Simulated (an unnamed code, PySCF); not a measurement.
Species: C₂Si, charge 0, multiplicity 1. 
Geometry from a B3LYP-D3(BJ)/def2-TZVP (unnamed code) optimisation:
SMILES: [C]1[C][Si]1
```xyz
3

Si    -0.0008    -0.0239    -0.7996
C      0.6312     0.0263     0.9323
C     -0.6292     0.0295     0.9335
```

Wanted: vertical triplet-singlet gap (E(triplet) - E(singlet); each state is the SCF solution reached for its spin; for the triplet T1 is 0.068; for the singlet the Hartree-Fock reference is unstable and T1 is 0.021), in kJ/mol. Conventions: valence correlation only, UHF/UKS for unpaired electrons, spin-orbit terms neglected. Non-relativistic. CBS(X,Y): correlation extrapolated as X^-3; Hartree-Fock from the larger set. The bracket is a focal-point correction in the basis named.

```
level                                                                      program  vertical triplet-singlet gap (kJ/mol)
-------------------------------------------------------------------------  -------  -------------------------------------
HF/aug-cc-pV(D+d)Z                                                         unnamed                                  136.3
HF/aug-cc-pV(Q+d)Z                                                         unnamed                                  135.0
SVWN5/def2-TZVPD                                                           unnamed                                  165.6
PBE/def2-TZVPD                                                             unnamed                                  154.3
r2SCAN/def2-TZVPD                                                          unnamed                                  142.9
PBE0/def2-TZVPD                                                            unnamed                                  159.6
BHLYP/def2-TZVPD                                                           unnamed                                  175.9
M06-2X/def2-TZVPD                                                            PySCF                                  191.6
CAM-B3LYP/def2-TZVPD                                                       unnamed                                  182.8
wB97M-V/def2-TZVPD                                                         unnamed                                  208.2
wB97X-V/def2-TZVPD                                                         unnamed                                  191.4
B2PLYP/def2-TZVPD                                                          unnamed                                  182.7
MP2/aug-cc-pV(T+d)Z                                                        unnamed                                  216.9
RI-MP2/aug-cc-pV(T+d)Z                                                     unnamed                                  216.9
RI-MP2/CBS(aug-cc-pV(T+d)Z,aug-cc-pV(Q+d)Z)                                unnamed                                  220.4
SCS-MP2/aug-cc-pV(D+d)Z                                                    unnamed                                  217.2
CCSD/aug-cc-pV(D+d)Z                                                       unnamed                                  181.7
CCSD/aug-cc-pV(T+d)Z                                                       unnamed                                  186.0
CCSD(T)/aug-cc-pV(D+d)Z                                                    unnamed                                  182.3
CCSD(T)/aug-cc-pV(T+d)Z                                                    unnamed                                  186.3
RI-MP2/CBS(aug-cc-pV(T+d)Z,aug-cc-pV(Q+d)Z)+[CCSD(T)-MP2]/aug-cc-pV(T+d)Z  unnamed                                  189.8
```
